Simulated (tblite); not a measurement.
Record of a relaxation.

C4H6FO2S (doublet state).
Bonds: C1–O2, O2–C3, C3–C4, C4–S5 (double), C4–O6, O6–C7, C7–F8. Hydrogens: H9, H10, H11 on C1; H12 on C3; H13, H14 on C7.
Bond orders are those of one Lewis drawing.

Computed with GFN2-xTB (tblite), gas phase: L-BFGS steps from a force-field or distance-geometry start until the largest atomic force falls under 0.01 eV/Å. 9 of its 37 geometries are shown.

Step 0: E = -752.7266 eV, largest atomic force 2.823 eV/Å
```
atom  x, y, z in Å  |  force x, y, z in eV/Å
C1     -2.992   -0.076   -0.068   -0.561   0.492   0.127
O2     -1.839    0.690    0.225    1.371  -1.370  -0.235
C3     -0.677   -0.049    0.087    0.455   2.689   0.730
C4      0.637    0.548    0.334   -2.134  -1.722  -0.527
S5      1.011    2.083    0.841   -0.123  -0.225  -0.108
O6      1.550   -0.434    0.102    1.349   0.065   0.072
C7      2.958   -0.187    0.261   -1.035  -0.699   0.120
F8      3.587   -1.353   -0.046   -0.307   0.353   0.025
H9     -2.983   -0.412   -1.108    0.019  -0.063   0.039
H10    -3.876    0.572    0.079    0.496  -0.122  -0.050
H11    -3.096   -0.931    0.608    0.129   0.008  -0.074
H12    -0.789   -1.075   -0.231    0.314   0.085   0.056
H13     3.304    0.576   -0.423    0.101   0.381  -0.305
H14     3.206    0.048    1.300   -0.073   0.128   0.129
```

Step 4: E = -752.9910 eV, largest atomic force 0.401 eV/Å
```
atom  x, y, z in Å  |  force x, y, z in eV/Å
C1     -2.989   -0.070   -0.066    0.026   0.052   0.018
O2     -1.812    0.665    0.225   -0.061   0.189   0.063
C3     -0.670   -0.005    0.095   -0.038   0.076   0.028
C4      0.598    0.489    0.322    0.232   0.013   0.030
S5      0.991    2.044    0.825   -0.056  -0.063  -0.031
O6      1.568   -0.455    0.097   -0.112  -0.165  -0.047
C7      2.925   -0.182    0.265    0.002  -0.057  -0.016
F8      3.564   -1.338   -0.047   -0.071   0.090   0.014
H9     -2.984   -0.416   -1.103    0.024  -0.027  -0.032
H10    -3.848    0.585    0.081    0.183   0.118   0.033
H11    -3.088   -0.930    0.601    0.044  -0.045   0.017
H12    -0.751   -1.032   -0.215    0.122  -0.366  -0.111
H13     3.300    0.588   -0.427   -0.135   0.087   0.029
H14     3.196    0.058    1.305   -0.159   0.100   0.005
```

Step 9: E = -753.0262 eV, largest atomic force 0.229 eV/Å
```
atom  x, y, z in Å  |  force x, y, z in eV/Å
C1     -2.969   -0.056   -0.060    0.020  -0.003  -0.002
O2     -1.788    0.667    0.230    0.056  -0.211  -0.069
C3     -0.663   -0.029    0.091    0.062  -0.075  -0.023
C4      0.604    0.461    0.319    0.020   0.016  -0.002
S5      0.983    2.024    0.815    0.018  -0.165  -0.047
O6      1.553   -0.496    0.086   -0.019   0.059   0.003
C7      2.896   -0.184    0.262    0.000   0.074   0.017
F8      3.563   -1.320   -0.044    0.102   0.119   0.055
H9     -2.970   -0.413   -1.097    0.001   0.098   0.039
H10    -3.794    0.634    0.096   -0.028  -0.026   0.009
H11    -3.068   -0.925    0.600   -0.033   0.108   0.019
H12    -0.713   -1.069   -0.228   -0.122   0.114   0.028
H13     3.238    0.615   -0.416   -0.056  -0.044  -0.043
H14     3.127    0.092    1.304   -0.022  -0.064   0.016
```

Step 14: E = -753.0407 eV, largest atomic force 0.141 eV/Å
```
atom  x, y, z in Å  |  force x, y, z in eV/Å
C1     -2.961   -0.048   -0.058   -0.037   0.044   0.016
O2     -1.767    0.648    0.225   -0.026   0.130   0.048
C3     -0.653   -0.056    0.083   -0.091  -0.007  -0.015
C4      0.611    0.436    0.310   -0.070  -0.111  -0.044
S5      0.992    1.991    0.805    0.012   0.041   0.015
O6      1.556   -0.518    0.077    0.081  -0.095  -0.008
C7      2.886   -0.170    0.267    0.063  -0.050  -0.010
F8      3.600   -1.277   -0.026    0.114  -0.049  -0.014
H9     -2.969   -0.388   -1.096   -0.047  -0.040  -0.007
H10    -3.776    0.652    0.105   -0.032   0.056   0.001
H11    -3.076   -0.903    0.613   -0.029  -0.045  -0.020
H12    -0.731   -1.089   -0.236   -0.005  -0.065  -0.018
H13     3.196    0.626   -0.426    0.043   0.086   0.062
H14     3.091    0.095    1.315    0.024   0.106  -0.006
```

Step 18: E = -753.0549 eV, largest atomic force 0.209 eV/Å
```
atom  x, y, z in Å  |  force x, y, z in eV/Å
C1     -2.964   -0.025   -0.050   -0.037   0.022   0.005
O2     -1.755    0.651    0.229    0.023  -0.200  -0.056
C3     -0.661   -0.088    0.069    0.080  -0.050   0.008
C4      0.614    0.376    0.289    0.082   0.061   0.029
S5      0.998    1.940    0.790   -0.077  -0.130  -0.047
O6      1.577   -0.569    0.064   -0.039   0.074   0.031
C7      2.894   -0.161    0.270    0.000   0.005  -0.005
F8      3.678   -1.225   -0.004   -0.015   0.039  -0.004
H9     -2.985   -0.366   -1.092   -0.029   0.005   0.096
H10    -3.766    0.688    0.117   -0.039   0.063   0.001
H11    -3.096   -0.883    0.620    0.013   0.051  -0.077
H12    -0.760   -1.123   -0.248   -0.065   0.065   0.008
H13     3.163    0.658   -0.419    0.061  -0.043   0.114
H14     3.061    0.126    1.323    0.043   0.038  -0.103
```

Step 22: E = -753.0613 eV, largest atomic force 0.083 eV/Å
```
atom  x, y, z in Å  |  force x, y, z in eV/Å
C1     -2.971   -0.014   -0.047    0.016   0.000  -0.001
O2     -1.748    0.637    0.227    0.013   0.041   0.011
C3     -0.658   -0.106    0.065   -0.034  -0.038  -0.005
C4      0.620    0.356    0.284   -0.056  -0.042  -0.004
S5      0.992    1.917    0.782   -0.038   0.071   0.016
O6      1.587   -0.580    0.063    0.048   0.001  -0.001
C7      2.899   -0.157    0.272    0.022   0.017   0.008
F8      3.703   -1.205    0.002   -0.029  -0.028  -0.012
H9     -2.999   -0.358   -1.084   -0.045   0.004  -0.036
H10    -3.767    0.708    0.122    0.062   0.027   0.013
H11    -3.107   -0.873    0.616   -0.042  -0.009   0.026
H12    -0.780   -1.134   -0.254    0.027  -0.075  -0.024
H13     3.167    0.667   -0.406    0.033   0.029  -0.036
H14     3.062    0.142    1.318    0.023   0.002   0.046
```

Step 27: E = -753.0689 eV, largest atomic force 0.077 eV/Å
```
atom  x, y, z in Å  |  force x, y, z in eV/Å
C1     -2.974    0.002   -0.043   -0.035  -0.010  -0.003
O2     -1.728    0.610    0.220   -0.027  -0.058  -0.025
C3     -0.656   -0.160    0.055    0.019   0.015  -0.022
C4      0.617    0.315    0.278    0.026   0.046  -0.009
S5      0.949    1.893    0.769   -0.059  -0.049  -0.006
O6      1.613   -0.589    0.061   -0.026   0.033   0.006
C7      2.913   -0.137    0.278    0.023  -0.014  -0.007
F8      3.725   -1.179    0.009    0.047  -0.002   0.023
H9     -3.041   -0.338   -1.081    0.027   0.026   0.009
H10    -3.729    0.763    0.138   -0.015   0.012   0.018
H11    -3.141   -0.852    0.620   -0.012   0.026   0.009
H12    -0.795   -1.186   -0.273    0.052   0.022   0.026
H13     3.179    0.691   -0.399   -0.029  -0.018   0.001
H14     3.068    0.167    1.327    0.008  -0.029  -0.020
```

Step 32: E = -753.0708 eV, largest atomic force 0.024 eV/Å
```
atom  x, y, z in Å  |  force x, y, z in eV/Å
C1     -2.979    0.005   -0.042    0.014   0.008   0.004
O2     -1.726    0.598    0.215    0.011   0.018   0.010
C3     -0.653   -0.170    0.048   -0.004   0.000  -0.003
C4      0.618    0.311    0.273   -0.010  -0.004  -0.008
S5      0.928    1.888    0.769    0.006   0.017   0.009
O6      1.617   -0.590    0.060    0.002  -0.010  -0.001
C7      2.918   -0.135    0.279   -0.004  -0.003   0.003
F8      3.738   -1.172    0.014    0.006  -0.001  -0.007
H9     -3.047   -0.329   -1.082   -0.021  -0.004   0.010
H10    -3.724    0.777    0.145   -0.001  -0.012  -0.008
H11    -3.154   -0.845    0.624   -0.014  -0.001  -0.012
H12    -0.785   -1.198   -0.273    0.015  -0.011   0.000
H13     3.177    0.693   -0.400    0.002  -0.003  -0.002
H14     3.071    0.166    1.327   -0.002   0.006   0.007
```

Step 36: E = -753.0709 eV, largest atomic force 0.007 eV/Å
```
atom  x, y, z in Å  |  force x, y, z in eV/Å
C1     -2.979    0.006   -0.042   -0.005  -0.002  -0.001
O2     -1.725    0.599    0.215   -0.003  -0.006  -0.002
C3     -0.653   -0.170    0.048    0.003   0.001   0.001
C4      0.617    0.312    0.272    0.005   0.002   0.001
S5      0.928    1.890    0.770    0.006  -0.003   0.000
O6      1.617   -0.590    0.061    0.002   0.002   0.001
C7      2.918   -0.136    0.279    0.002   0.001   0.000
F8      3.738   -1.173    0.013   -0.002   0.002   0.000
H9     -3.049   -0.330   -1.081   -0.004   0.000  -0.002
H10    -3.724    0.776    0.145   -0.001   0.004   0.000
H11    -3.155   -0.845    0.623   -0.001  -0.001   0.001
H12    -0.782   -1.198   -0.273    0.003   0.002   0.001
H13     3.177    0.692   -0.400   -0.001   0.000  -0.001
H14     3.071    0.166    1.327   -0.003   0.000   0.000
```

Task: Summarise the path.

Result: The energy falls by 7.94 kcal/mol from step 0 to step 36; nine tenths of that is first reached at step 13. It falls at every step. The largest force goes from 2.823 to 0.007 eV/Å. Among the bonds C3–C4 changes most, from 1.464 to 1.377 Å; the atoms move by 0.173 Å rms after alignment.

The cost below is that of the whole relaxation. On Arm Neoverse V1, one thread, on a shared host, this took 0.23 s.
